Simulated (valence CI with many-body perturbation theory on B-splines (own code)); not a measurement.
# Db⁹⁰⁺: electric-dipole lines

Level of theory: relativistic CI+MBPT: five valence electrons over a frozen Dirac-Fock core [Ne], a basis of 9 s, 9 p, 8 d, 6 f, 3 g, 1 h functions for each j, with the one-electron correlation potential Σ1, the two-electron term Σ2, the three-electron term Σ3, Breit, model QED; selected CI, second order for the rest (own B-spline code, finite nucleus).

The last digits are not significant, and no measured levels were compared; by estimate large intervals hold to a few tenths of a per cent, small ones and those within an open d or f shell to about a per cent. Among the levels kept, up to 630 cm⁻¹ of a level comes from second order outside the variational space, and about a tenth of that is noise between levels of different J, which matters for small intervals.

Lines 101 to 150 of 225 in falling wavelength, among levels below 3341.8 eV, chosen from the strongest by gf and those to the six lowest levels. Wavelengths and rates use the calculated energies. Electric multipoles are in the length gauge, E1 and E2 with the static RPA response of the core. Weak lines are less certain than strong ones. Lines between different terms over intervals too small for the method are left out, as are lines whose strength nearly cancels. The highest levels of a list are the least certain.

Levels are named by their leading jj configuration (3d3/2^4 stands for four electrons in 3d with j = 3/2), which in mixed levels can hold well under half, so a name can repeat and another be missing. Letters in brackets count levels of one name in rising energy.

```tsv
λ vac (nm)	Upper	Lower	A (s⁻¹)	log gf	Branch %
1.753	(3s 3p1/2^2 3p3/2 3d5/2) J=7/2 [b]	(3s^2 3p1/2 3p3/2 3d3/2) J=5/2 [b]	1.32e+11	-1.31	0.6
1.722	(3s^2 3p1/2 3d3/2 3d5/2) J=1/2	(3s^2 3p1/2 3p3/2 3d3/2) J=1/2 [c]	1.13e+11	-2.00	4.3
1.686	(3s^2 3p1/2 3d3/2 3d5/2) J=5/2 [b]	(3s^2 3p1/2 3p3/2 3d3/2) J=5/2 [b]	6.30e+10	-1.79	0.8
1.669	(3s^2 3p1/2 3p3/2 3d5/2) J=3/2 [a]	(3s^2 3p1/2 3p3/2^2) J=1/2	1.19e+10	-2.70	0.7
1.661	(3s^2 3p1/2 3p3/2 3d5/2) J=7/2 [a]	(3s^2 3p1/2 3p3/2^2) J=5/2	6.25e+09	-2.68	12.7
1.642	(3s 3p1/2^2 3p3/2 3d5/2) J=3/2 [a]	(3s^2 3p1/2 3p3/2 3d3/2) J=3/2 [b]	1.22e+11	-1.70	2.0
1.620	(3s 3p1/2^2 3p3/2 3d5/2) J=3/2 [a]	(3s^2 3p1/2 3p3/2 3d3/2) J=1/2 [a]	1.05e+11	-1.78	1.8
1.614	(3s^2 3p1/2 3p3/2 3d5/2) J=3/2 [a]	(3s^2 3p1/2 3p3/2^2) J=5/2	1.50e+11	-1.63	8.7
1.603	(3s^2 3p1/2 3p3/2 3d5/2) J=5/2 [a]	(3s^2 3p1/2 3p3/2^2) J=5/2	9.35e+11	-0.67	63.2
1.600	(3s^2 3p1/2 3d3/2 3d5/2) J=5/2 [a]	(3s^2 3p1/2 3p3/2 3d3/2) J=7/2	4.53e+10	-1.98	1.4
1.596	(3s^2 3p1/2 3d3/2 3d5/2) J=7/2 [a]	(3s^2 3p1/2 3p3/2 3d3/2) J=7/2	4.35e+11	-0.88	9.1
1.593	(3s 3p1/2^2 3p3/2 3d5/2) J=3/2 [a]	(3s^2 3p1/2 3p3/2 3d3/2) J=3/2 [a]	5.75e+11	-1.06	9.6
1.592	(3s^2 3p1/2 3d3/2 3d5/2) J=5/2 [c]	(3s^2 3p1/2 3p3/2 3d3/2) J=3/2 [c]	2.00e+12	-0.34	1.3
1.581	(3s^2 3p1/2 3p3/2 3d5/2) J=3/2 [a]	(3s^2 3p1/2 3p3/2^2) J=3/2	1.31e+12	-0.71	75.9
1.571	(3s^2 3p1/2 3d3/2 3d5/2) J=5/2 [b]	(3s^2 3p1/2 3p3/2 3d3/2) J=7/2	4.59e+10	-1.99	0.6
1.571	(3s^2 3p1/2 3p3/2 3d5/2) J=5/2 [a]	(3s^2 3p1/2 3p3/2^2) J=3/2	4.71e+11	-0.98	31.8
1.569	(3s 3p1/2^2 3p3/2 3d5/2) J=5/2	(3s 3p1/2^2 3p3/2^2) J=5/2	1.40e+12	-0.51	18.8
1.567	(3s^2 3p1/2^2 3d5/2) J=5/2	(3s^2 3p1/2^2 3p3/2) J=3/2	2.05e+12	-0.34	100.0
1.567	(3s 3p1/2^2 3p3/2 3d5/2) J=1/2	(3s^2 3p1/2 3p3/2 3d3/2) J=1/2 [b]	1.35e+11	-2.00	5.3
1.566	(3s^2 3p1/2 3d3/2 3d5/2) J=5/2 [a]	(3s^2 3p1/2 3p3/2 3d3/2) J=5/2 [a]	5.52e+11	-0.91	16.6
1.566	(3s 3p1/2^2 3p3/2 3d5/2) J=3/2 [b]	(3s^2 3p1/2 3p3/2 3d3/2) J=3/2 [b]	7.32e+10	-1.97	0.5
1.565	(3s^2 3p1/2 3d3/2 3d5/2) J=3/2 [b]	(3s^2 3p1/2 3p3/2 3d3/2) J=3/2 [c]	5.01e+11	-1.13	0.3
1.565	(3s^2 3p1/2 3p3/2 3d5/2) J=3/2 [b]	(3s^2 3p1/2 3p3/2^2) J=1/2	2.01e+12	-0.53	80.9
1.562	(3s^2 3p1/2 3d3/2 3d5/2) J=7/2 [a]	(3s^2 3p1/2 3p3/2 3d3/2) J=5/2 [a]	1.68e+12	-0.31	35.1
1.561	(3s 3p1/2^2 3p3/2 3d5/2) J=3/2 [b]	(3s^2 3p1/2 3p3/2 3d3/2) J=1/2 [b]	8.62e+11	-0.90	6.4
1.561	(3s^2 3p1/2 3d3/2 3d5/2) J=5/2 [b]	(3s^2 3p1/2 3p3/2 3d3/2) J=3/2 [b]	1.76e+12	-0.41	21.1
1.558	(3s^2 3p1/2 3d3/2 3d5/2) J=9/2	(3s^2 3p1/2 3p3/2 3d3/2) J=7/2	2.10e+12	-0.12	98.1
1.558	(3s^2 3p1/2 3p3/2 3d5/2) J=1/2	(3s^2 3p1/2 3p3/2^2) J=1/2	2.48e+12	-0.74	78.9
1.556	(3s^2 3p1/2 3p3/2 3d5/2) J=5/2 [b]	(3s^2 3p1/2 3p3/2^2) J=5/2	6.98e+11	-0.82	16.9
1.556	(3s^2 3p1/2 3d3/2 3d5/2) J=3/2 [a]	(3s^2 3p1/2 3p3/2 3d3/2) J=3/2 [b]	1.06e+12	-0.81	25.0
1.552	(3s^2 3p1/2 3d3/2 3d5/2) J=3/2 [a]	(3s^2 3p1/2 3p3/2 3d3/2) J=1/2 [b]	4.73e+11	-1.17	11.2
1.551	(3s 3p1/2^2 3p3/2 3d5/2) J=1/2	(3s^2 3p1/2 3p3/2 3d3/2) J=1/2 [a]	1.81e+12	-0.89	70.7
1.549	(3s^2 3p1/2 3d3/2 3d5/2) J=3/2 [b]	(3s^2 3p1/2 3p3/2 3d3/2) J=1/2 [c]	1.56e+12	-0.65	1.0
1.549	(3s 3p1/2^2 3p3/2 3d5/2) J=7/2 [a]	(3s 3p1/2^2 3p3/2^2) J=5/2	2.17e+12	-0.20	66.3
1.545	(3s 3p1/2^2 3p3/2 3d5/2) J=3/2 [b]	(3s^2 3p1/2 3p3/2 3d3/2) J=1/2 [a]	9.05e+11	-0.89	6.7
1.544	(3s^2 3p1/2 3d3/2 3d5/2) J=5/2 [a]	(3s^2 3p1/2 3p3/2 3d3/2) J=3/2 [a]	2.04e+12	-0.36	61.3
1.543	(3s^2 3p1/2 3p3/2 3d5/2) J=7/2 [b]	(3s^2 3p1/2 3p3/2^2) J=5/2	3.48e+12	0.00	99.7
1.543	(3s^2 3p1/2 3d3/2 3d5/2) J=1/2	(3s^2 3p1/2 3p3/2 3d3/2) J=3/2 [b]	4.19e+11	-1.52	16.1
1.539	(3s^2 3p1/2 3d3/2 3d5/2) J=1/2	(3s^2 3p1/2 3p3/2 3d3/2) J=1/2 [b]	1.69e+12	-0.92	64.6
1.538	(3s^2 3p1/2 3d3/2 3d5/2) J=5/2 [b]	(3s^2 3p1/2 3p3/2 3d3/2) J=5/2 [a]	4.37e+11	-1.03	5.2
1.536	(3s^2 3p1/2 3d3/2 3d5/2) J=3/2 [a]	(3s^2 3p1/2 3p3/2 3d3/2) J=1/2 [a]	3.36e+11	-1.32	7.9
1.534	(3s 3p1/2^2 3p3/2 3d5/2) J=3/2 [a]	(3s 3p1/2^2 3p3/2^2) J=5/2	2.95e+11	-1.38	4.9
1.533	(3s^2 3p1/2 3d3/2 3d5/2) J=3/2 [a]	(3s^2 3p1/2 3p3/2 3d3/2) J=5/2 [a]	2.67e+11	-1.42	6.3
1.528	(3s^2 3p1/2 3d3/2 3d5/2) J=5/2 [c]	(3s^2 3p1/2 3p3/2 3d3/2) J=5/2 [b]	2.32e+11	-1.31	0.1
1.527	(3s 3p1/2^2 3p3/2 3d5/2) J=1/2	(3s^2 3p1/2 3p3/2 3d3/2) J=3/2 [a]	1.97e+11	-1.86	7.7
1.526	(3s^2 3p1/2 3p3/2 3d5/2) J=5/2 [b]	(3s^2 3p1/2 3p3/2^2) J=3/2	3.39e+12	-0.15	82.1
1.526	(3s^2 3p1/2 3d3/2 3d5/2) J=7/2 [b]	(3s^2 3p1/2 3p3/2 3d3/2) J=5/2 [b]	2.14e+12	-0.22	1.6
1.523	(3s^2 3p1/2 3d3/2 3d5/2) J=1/2	(3s^2 3p1/2 3p3/2 3d3/2) J=1/2 [a]	2.27e+11	-1.80	8.7
1.521	(3s 3p1/2^2 3p3/2 3d5/2) J=3/2 [b]	(3s^2 3p1/2 3p3/2 3d3/2) J=3/2 [a]	1.78e+11	-1.61	1.3
1.517	(3s^2 3p1/2 3d3/2 3d5/2) J=5/2 [b]	(3s^2 3p1/2 3p3/2 3d3/2) J=3/2 [a]	3.49e+11	-1.14	4.2
```

Run time: the calculation behind this took 2.6 min of wall time on one thread of Intel Xeon Platinum 8488C (Sapphire Rapids). The host was shared with other jobs.
